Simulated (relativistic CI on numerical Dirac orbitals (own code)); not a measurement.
One change at a time: Mc¹⁰⁹⁺

Base calculation: Dirac-Coulomb-Breit CI, orbitals from a KLI potential per configuration, QED by a radiative potential, unscaled Slater integrals.

Configurations in the expansion (outside the closed core 1s2): 2s²2p², 2s2p³, 2p⁴, 2s²2p3s, 2s²2p3p, 2s²2p3d, 2p³3s, 2s2p²3s, 2p³3p, 2s²2p4s, 2p³3d, 2s2p²3p, 2s²2p4p, 2s²3s², 2s²2p4d, 2s²2p4f. Levels of other configurations are missing.

The lowest level and the first level of each name with at least 55 % of one term (blank where a level has no safe partner in the second run):

| Level | Base (eV) | Shift (eV) |
| --- | --- | --- |
| 2s²2p² ³P0 | 0.0 | 0.0 |
| 2s²2p² ³P1 | 13084.8 | +4.7 |
| 2s²2p² ¹D2 | 13091.6 | +0.8 |
| 2s²2p² ³P2 | 26337.9 | +5.3 |
| 2s²2p² ¹S0 | 26464.7 | -3.5 |
| 2s2p³ ³D°3 | 26722.1 | +8.0 |
| 2s2p³ ³P°0 | 26897.9 | +0.3 |
| 2s2p³ ¹D°2 | 26928.3 | -8.5 |
| 2p⁴ ³P2 | 27490.6 | +0.4 |
| 2p⁴ ¹S0 | 27618.9 | -8.7 |
| 2s²2p3s ³P°0 | 33128.3 | +3.2 |
| 2s²2p3s ³P°1 | 33128.9 | +2.0 |
| 2s²2p3p ³D1 | 33257.4 | +7.3 |
| 2s²2p3p ³P0 | 33396.0 | -3.4 |
| 2s2p²3s ³P0 | 33736.2 | -8.6 |
| 2s²2p3d ³F°2 | 37284.2 | +3.5 |
| 2p⁴ ³P1 | 40691.7 | +4.8 |
| 2p⁴ ¹D2 | 40698.7 | +0.9 |
| 2s²2p4s ³P°1 | 44140.7 | +1.8 |
| 2s²2p4s ³P°0 | 44141.7 | +2.0 |
| 2s²2p4p ³D1 | 44192.1 | +3.5 |
| 2s²2p4p ³P0 | 44242.6 | -0.5 |

At this charge energies of transitions that change n are usually good to better than 1 %, and those within a shell (Δn = 0) to a few per cent.

Problem. One thing was changed in a second run, which moved the levels as shown. Which?
A. Breit term removed
B. valence Slater integrals scaled by 0.9
C. configuration mixing switched off
D. non-relativistic limit
E. QED terms removed

Solution. B. Valence Slater integrals scaled by 0.9. Scaling acts on the splittings between terms and on the mixing, and leaves the fine structure of pure LS terms nearly alone; in jj coupling it moves the levels of one term differently.

LS names give the leading component of a level, which can be under half, so a name can repeat, a term be missing and a line seem to break the LS rules.

Timing: two timed runs behind this took 0.68 s of wall time each, on one thread (processor not recorded).
